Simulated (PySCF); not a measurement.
These compounds are isomers of formula C$_{6}$H$_{10}$F$_{2}$O.

A. `C[C@H](F)C(C)(C)C(=O)F`
B. `CC(C)[C@](C)(F)C(=O)F`
C. `FC(F)[C@@H]1CCCCO1`

Spectrum 1. ¹H NMR (400 MHz, computed): δ 4.97 (m, 1H), 1.53 (s, 3H), 1.49 (m, 3H), 1.33 (s, 3H). ¹³C{¹H} NMR (computed): δ 176.3 (C), 94.6 (CH), 47.4 (C), 26.3 (CH3), 18.1 (CH3), 17.5 (CH3).

Spectrum 2. ¹H NMR (400 MHz, computed): δ 6.16 (m, 1H), 4.24 (m, 1H), 3.52 (m, 1H), 3.42 (m, 1H), 1.99 (m, 1H), 1.76 (m, 1H), 1.60 (m, 1H), 1.60 (m, 1H), 1.40 (m, 1H), 1.31 (m, 1H). ¹³C{¹H} NMR (computed): δ 122.7 (CH), 82.5 (CH), 72.8 (CH2), 29.9 (CH2), 26.5 (CH2), 26.0 (CH2).

Spectrum 3. ¹H NMR (400 MHz, computed): δ 2.05 (m, 1H), 1.74 (m, 3H), 1.15 (d, 3H), 1.07 (d, 3H). ¹³C{¹H} NMR (computed): δ 173.7 (C), 100.3 (C), 42.8 (CH), 26.2 (CH3), 19.5 (CH3), 17.8 (CH3).

One conformer, relativity neglected, averaged over atoms made equivalent by symmetry, fast rotation or ring inversion, no solvent. Structure optimised with GFN2-xTB; PBE0/pcSseg-1 with gauge-including orbitals; PySCF.

δ = σ(ref) − σ, references computed at the same level: ¹H (σ = 31.72 ppm) and ¹³C (σ = 186.93 ppm) against TMS. Splittings of carbon signals by F and P are missing where no couplings were computed. Where no couplings were computed, multiplicities follow the n + 1 count of equivalent neighbours, and m marks all less simple cases (inequivalent or close neighbours, rings, F or P nearby). Shifts are as computed. Against solution values, carbons near 30 ppm lie about +3 ppm off and those near 130 ppm about +5 ppm. Of 1211 compounds with measured shifts, 218 miss one by over three times the rms of a fit or turn the order of signals round; such compounds aren't used in these exercises.

**Question.** Match each spectrum to its structure.

**Answer.** 1–A, 2–C, 3–B.

- Spectrum 1 (A): 6 ¹³C signals; δC 94.6 is an sp3 CH bonded to F; δC 47.4 is a quaternary sp3 carbon α to a carbonyl.
- Spectrum 2 (C): 6 ¹³C signals; δC 122.7 is an sp3 CH bonded to 2 F; δC 82.5 is an sp3 CH bonded to O.
- Spectrum 3 (B): 6 ¹³C signals; δC 100.3 is a fully substituted sp3 carbon bonded to F, α to a carbonyl; δC 42.8 is an sp3 CH.

Cost: 3 timed runs behind this (PBE0/pcSseg-1 NMR shielding; inputs of 19 atoms) took 27 to 96 s of wall time each, on one thread (processor not recorded).
